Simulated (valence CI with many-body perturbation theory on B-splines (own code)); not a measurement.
**E1 transitions of No XXXVII**

Computed by configuration interaction combined with many-body perturbation theory (CI+MBPT): six valence electrons over a frozen Dirac-Fock core [Kr] 4d10 4f14, a basis of 9 s, 9 p, 8 d, 6 f, 3 g, 1 h functions for each j, with the one-electron correlation potential Σ1, the two-electron term Σ2, the three-electron term Σ3, Breit, model QED; selected CI, second order for the rest, scaled by the run's own slope (own B-spline code, finite nucleus).

The last digits are not significant, and no measured levels were compared; by estimate large intervals hold to a few tenths of a per cent, small ones and those within an open d or f shell to about a per cent. Among the levels kept, up to 320 cm⁻¹ of a level comes from second order outside the variational space, and about a tenth of that is noise between levels of different J, which matters for small intervals. The list stops below the first excitations out of the core.

Lines 1 to 24 of 24 in falling wavelength, among levels below 261.67 eV, chosen from the strongest by gf and those to the six lowest levels. Wavelengths and rates use the calculated energies. Electric multipoles are in the length gauge, E1 and E2 with the static RPA response of the core. Weak lines are less certain than strong ones. Lines between different terms over intervals too small for the method are left out, as are lines whose strength nearly cancels. The highest levels of a list are the least certain.

Levels are named by their leading jj configuration (3d3/2^4 stands for four electrons in 3d with j = 3/2), which in mixed levels can hold well under half, so a name can repeat and another be missing.

| λ vac (nm) | Upper | Lower | A (s⁻¹) | S (a.u.) |
| --- | --- | --- | --- | --- |
| 525.8 | (5s^2 5p1/2 5p3/2^3) J=1 | (5s^2 5p1/2^2 5p3/2 5d3/2) J=2 | 2.09e+02 | 4.51e-05 |
| 481.0 | (5s^2 5p1/2 5p3/2^3) J=2 | (5s^2 5p1/2^2 5p3/2 5d3/2) J=3 | 2.38e+02 | 6.52e-05 |
| 427.8 | (5s^2 5p1/2 5p3/2^3) J=2 | (5s^2 5p1/2^2 5p3/2 5d3/2) J=1 | 2.42e+03 | 4.68e-04 |
| 225.2 | (5s^2 5p1/2 5p3/2^3) J=2 | (5s^2 5p1/2^2 5p3/2 5d3/2) J=2 | 3.52e+03 | 9.92e-05 |
| 54.54 | (5s^2 5p1/2^2 5p3/2 5d5/2) J=2 | (5s^2 5p1/2 5p3/2^3) J=2 | 1.56e+06 | 6.23e-04 |
| 47.91 | (5s^2 5p1/2^2 5p3/2 5d5/2) J=2 | (5s^2 5p1/2 5p3/2^3) J=1 | 1.41e+06 | 3.83e-04 |
| 40.85 | (5s^2 5p1/2^2 5p3/2 5d5/2) J=3 | (5s^2 5p1/2 5p3/2^3) J=2 | 4.14e+04 | 9.75e-06 |
| 37.53 | (5s^2 5p1/2^2 5p3/2 5d5/2) J=1 | (5s^2 5p1/2 5p3/2^3) J=2 | 3.19e+06 | 2.50e-04 |
| 34.27 | (5s^2 5p1/2^2 5p3/2 5d5/2) J=1 | (5s^2 5p1/2 5p3/2^3) J=1 | 1.61e+04 | 9.61e-07 |
| 14.04 | (5s 5p1/2^2 5p3/2^3) J=2 | (5s^2 5p1/2 5p3/2^3) J=2 | 1.25e+10 | 8.56e-02 |
| 13.55 | (5s 5p1/2^2 5p3/2^3) J=2 | (5s^2 5p1/2 5p3/2^3) J=1 | 1.55e+10 | 9.52e-02 |
| 12.73 | (5s 5p1/2^2 5p3/2^3) J=1 | (5s^2 5p1/2 5p3/2^3) J=2 | 3.95e+10 | 1.21e-01 |
| 12.33 | (5s 5p1/2^2 5p3/2^3) J=1 | (5s^2 5p1/2 5p3/2^3) J=1 | 7.92e+09 | 2.20e-02 |
| 9.485 | (5s^2 5p1/2^2 5p3/2 5d3/2) J=1 | (5s^2 5p1/2^2 5p3/2^2) J=0 | 1.26e+10 | 1.59e-02 |
| 9.203 | (5s^2 5p1/2^2 5p3/2 5d3/2) J=2 | (5s^2 5p1/2^2 5p3/2^2) J=2 | 2.08e+10 | 4.00e-02 |
| 9.028 | (5s^2 5p1/2^2 5p3/2 5d3/2) J=1 | (5s^2 5p1/2^2 5p3/2^2) J=2 | 3.92e+10 | 4.28e-02 |
| 9.007 | (5s^2 5p1/2^2 5p3/2 5d3/2) J=3 | (5s^2 5p1/2^2 5p3/2^2) J=2 | 2.41e+09 | 6.08e-03 |
| 7.608 | (5s^2 5p1/2^2 5p3/2 5d5/2) J=2 | (5s^2 5p1/2^2 5p3/2^2) J=2 | 2.59e+11 | 2.81e-01 |
| 7.440 | (5s^2 5p1/2^2 5p3/2 5d5/2) J=1 | (5s^2 5p1/2^2 5p3/2^2) J=0 | 4.47e+11 | 2.73e-01 |
| 7.268 | (5s^2 5p1/2^2 5p3/2 5d5/2) J=3 | (5s^2 5p1/2^2 5p3/2^2) J=2 | 8.41e+11 | 1.12e+00 |
| 7.156 | (5s^2 5p1/2^2 5p3/2 5d5/2) J=1 | (5s^2 5p1/2^2 5p3/2^2) J=2 | 6.14e+10 | 3.33e-02 |
| 5.425 | (5s 5p1/2^2 5p3/2^3) J=2 | (5s^2 5p1/2^2 5p3/2^2) J=2 | 7.65e+11 | 3.01e-01 |
| 5.367 | (5s 5p1/2^2 5p3/2^3) J=1 | (5s^2 5p1/2^2 5p3/2^2) J=0 | 4.97e+11 | 1.14e-01 |
| 5.218 | (5s 5p1/2^2 5p3/2^3) J=1 | (5s^2 5p1/2^2 5p3/2^2) J=2 | 1.00e+12 | 2.10e-01 |

Time and hardware: the run behind this needed 9.9 min of wall time on one thread of Intel Xeon at 2.3 GHz. The host was shared, so the time is rough.
